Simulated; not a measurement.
Reaction (ligand exchange at a Ga–O bond): `FC(F)(F)C[O][GaH2]` + `[SiH3]N[SiH3]` → `[SiH3][N]([SiH3])[GaH2]` + `OCC(F)(F)F`

Program: an electronic-structure code. Geometries: PBE0-D4/def2-TZVP. ΔE: electronic, gas phase. CCSD(T)/CBS adds triple-zeta CCSD(T) − MP2 to the extrapolated MP2 energy (def2 sets, frozen cores). This one scheme is used for every species. DFT in def2-TZVPP. B3LYP here is the variant with VWN-RPA as its local correlation; programs differ in this. HSE06 is defined as in plane-wave codes. For Ga outer-core shells are correlated without core-valence functions, which leaves a few kJ/mol of doubt a bond. Scalar relativity is left out up to krypton. One conformer a species, not always the lowest.

| level | ΔE (kJ/mol) |
| --- | --- |
| B3LYP-D4 | 13.5 |
| r2SCANh-D4 | 11.4 |
| HSE06-D4 | 6.9 |
| CCSD(T)/def2-SVP | 12.8 |

(1) What does CCSD(T)/CBS give? (Estimate.)

Largest T1 diagnostic among the species: 0.014.

Results:

(1) Computed: +5.6 kJ/mol. The listed levels differ from it by 7.9, 5.8, 1.3, 7.2 kJ/mol.

At CCSD(T), def2-SVP lies +7.2 kJ/mol from the extrapolated value and def2-TZVPP +1.4 kJ/mol. Leaving LDA and LC-ωPBE aside and taking each functional with its dispersion term where it has one, the values, not all of them listed here, spread over 9.9 kJ/mol, from HSE06-D4 to CAM-B3LYP-D4. LDA lies −4.8 kJ/mol from PBE without D4. The D4 term adds −6.1 kJ/mol with B3LYP and −3.2 kJ/mol with PBE0; it sums over pairs of atoms, weighted by their polarisabilities, and B3LYP, whose exchange is more repulsive, gets the larger term.

CCSD(T)/CBS has its own doubt, a few kJ/mol and more with outer-core shells, so smaller differences from it don't rank the levels.

Wall times of runs on species here (9 to 12 atoms): LC-wPBE/def2-TZVPP single point (4 runs), 0.75 to 4.3 s each; CAM-B3LYP-D4/def2-TZVPP single point (4 runs), 0.95 to 6 s each; B3LYP-D4/def2-TZVPP single point (4 runs), 1.2 to 9.1 s each; PBE0-D4/def2-TZVP vibrational analysis (4 runs), 39 s to 4.6 min each. They ran on 2 to 4 threads of various AMD EPYC, Arm Neoverse and Intel Xeon processors (where recorded). Some hosts were shared, so the times are rough. The program was a development build.
